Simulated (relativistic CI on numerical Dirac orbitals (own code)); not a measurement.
# Electric-dipole lines of Hs73+

Computed by Dirac-Coulomb-Breit CI, KLI orbitals optimised for each configuration, model QED (radiative potential, 1s self-energy scaled to tabulated hydrogen-like ionisation energies), unscaled Slater integrals (own radial code, finite nucleus).

Configuration list (outside the closed core [Ar] 3d10): 4s²4p⁵, 4s²4p⁴4d, 4s4p⁶, 4s²4p⁴4f, 4s4p⁵4d, 4s4p⁵4f, 4s²4p³4d4f, 4s4p⁴4d², 4p⁶4d, 4p⁶4f, 4s²4p⁴5s, 4s4p⁴4f², 4p⁵4d4f, 4s²4p³4f5s, 4s²4p⁴5p, 4s4p⁴4d5s, 4p⁶5s, 4s²4p⁴5d, 4s4p⁵5s, 4s²4p⁴5f, 4s²4p⁴5g, 4s4p⁵5p, 4p⁵4f5s, 4s4p⁵5d, 4s²4p⁴6s, 4s4p⁵5f, 4s²4p⁴6p, 4s²4p³4d², 4s²4p²4d³, 4s²4p²4d²4f, 4s4p³4d³, 4s4p³4d²4f, 4s²4p²4d²5s, 4p⁵4d², 4p⁴4d³, 4p⁴4d²4f, 4p⁴4d²5s, 4p⁵4d5s, 4p⁴4d4f5s, 4p⁴4d5s², 4s²4p³5s², 4s²4p²4d5s², 4s²4p²4f5s², 4s4p³4d5s², 4s4p³4f5s². Double excitations out of closed p, d and f shells are left out; levels of such configurations are missing from the list, as are those of other unlisted configurations, and high levels can miss mixing partners. These lack a partner that the ground configuration has and come out too high: 4s²4p⁴5p, 4s²4p⁴5d, 4s4p⁵5s, 4s²4p⁴5f, 4s²4p⁴5g.

```csv
λ vac (nm),Lower,Upper,A (s⁻¹),E lower (eV),E upper (eV)
1.1367,4s²4p⁴4d ²D5/2 [12],4s²4p³4d² ²F°7/2 [303],1.85e+13,457.42,1548.20
1.1415,4s²4p³4d² ²G°7/2 [16],4s²4p²4d³ ²F5/2 [366],4.38e+13,573.92,1660.11
1.1467,4s²4p⁴4d ²D3/2 [2],4s²4p³4d² ⁴P°1/2 [185],4.57e+13,277.31,1358.53
1.1479,4s²4p⁴4d ⁴D5/2 [3],4s²4p³4d² ⁴D°3/2 [187],3.56e+13,283.60,1363.66
1.1491,4s²4p⁴4d ²F7/2 [5],4s²4p³4d² ²D°5/2 [188],3.86e+13,285.37,1364.36
1.1498,4s²4p⁴4d ²D3/2 [6],4s²4p³4d² ²D°3/2 [194],5.22e+13,300.65,1378.99
1.1527,4s²4p⁴4d ²F7/2 [5],4s²4p³4d² ²F°7/2 [186],4.25e+13,285.37,1360.96
1.1531,4s²4p⁴4d ⁴F9/2 [8],4s²4p³4d² ⁴D°7/2 [249],3.71e+13,419.20,1494.44
1.1536,4s²4p⁴4d ⁴D5/2 [3],4s²4p³4d² ²D°5/2 [184],1.60e+13,283.60,1358.37
1.1544,4s²4p⁴4d ²F7/2 [7],4s²4p³4d² ⁴P°5/2 [244],3.31e+13,417.68,1491.70
1.1559,4s²4p⁴4d ⁴F9/2 [8],4s²4p³4d² ²G°9/2 [245],1.57e+13,419.20,1491.84
1.1564,4s²4p⁵ ²P°3/2 [1],4s²4p⁴4d ²P1/2 [84],3.67e+13,0.00,1072.12
1.1594,4s²4p⁴4d ²D5/2 [10],4s²4p³4d² ²F°7/2 [264],1.87e+13,441.86,1511.22
1.1595,4s²4p⁴4d ²D5/2 [10],4s²4p³4d² ²F°5/2 [263],3.45e+13,441.86,1511.11
1.1598,4s²4p⁵ ²P°3/2 [1],4s²4p⁴4d ²P3/2 [82],2.53e+13,0.00,1069.04
1.1632,4s²4p⁴4d ⁴F9/2 [8],4s²4p³4d² ⁴G°11/2 [240],2.71e+13,419.20,1485.12
1.1637,4s²4p⁵ ²P°3/2 [1],4s²4p⁴4d ²D5/2 [81],2.28e+13,0.00,1065.47
1.1646,4s²4p⁴4d ²F7/2 [7],4s²4p³4d² ²G°9/2 [235],1.28e+13,417.68,1482.30
1.1675,4s²4p⁴4d ⁴F9/2 [8],4s²4p³4d² ⁴G°9/2 [233],1.17e+13,419.20,1481.15
1.1733,4s²4p³4d² ²G°7/2 [16],4s²4p²4d³ ²G7/2 [339],2.96e+13,573.92,1630.68
1.2616,4s²4p³4d² ²G°7/2 [16],4s4p⁴4d² ²G7/2 [310],1.91e+13,573.92,1556.67
2.5402,4s²4p⁴4d ²F7/2 [5],4s²4p⁴4f ²G°9/2 [38],5.27e+12,285.37,773.45
2.5436,4s²4p³4d² ²G°7/2 [16],4s²4p³4d4f ²H9/2 [79],4.63e+12,573.92,1061.36
2.5806,4s²4p⁴4d ²D3/2 [6],4s²4p⁴4f ²F°5/2 [39],3.19e+12,300.65,781.10
2.5818,4s²4p⁴4d ⁴D5/2 [3],4s²4p⁴4f ⁴F°7/2 [36],3.33e+12,283.60,763.82
2.7105,4s²4p⁵ ²P°3/2 [1],4s²4p⁴4d ²D5/2 [12],4.00e+12,0.00,457.42
2.7335,4s²4p⁴4d ⁴F9/2 [8],4s²4p³4d² ⁴F°9/2 [50],1.99e+12,419.20,872.77
2.7454,4s²4p⁵ ²P°3/2 [1],4s²4p⁴4d ²P3/2 [11],2.76e+12,0.00,451.60
2.7910,4s²4p⁴4d ²D5/2 [12],4s²4p³4d² ²F°7/2 [54],4.85e+12,457.42,901.66
2.8185,4s²4p⁴4d ⁴F9/2 [8],4s²4p³4d² ⁴G°11/2 [46],1.67e+12,419.20,859.09
```

Terms are leading LS components. Brackets give the number of a level in order of energy, since labels repeat. The list gives strong lines, with weight on those to low levels, without lines whose two gauges differ by over a factor of 2.5, among the lowest 400 of 9441 levels, so that lines to higher ones, which can be the strongest, are missing. Levels whose partners in the same complex of configurations lie outside the list can be far off, and so can their lines. Rates are taken at the computed energies, electric ones in the length gauge.

At this charge energies of transitions that change n are usually good to better than 1 %, and those within a shell (Δn = 0) to a few per cent.

LS names give the leading component of a level, which can be under half, so a name can repeat, a term be missing and a line seem to break the LS rules.

The calculation behind this took 13 s on one thread of Intel Xeon 6975P-C (Granite Rapids). The host was shared, so the time is rough.
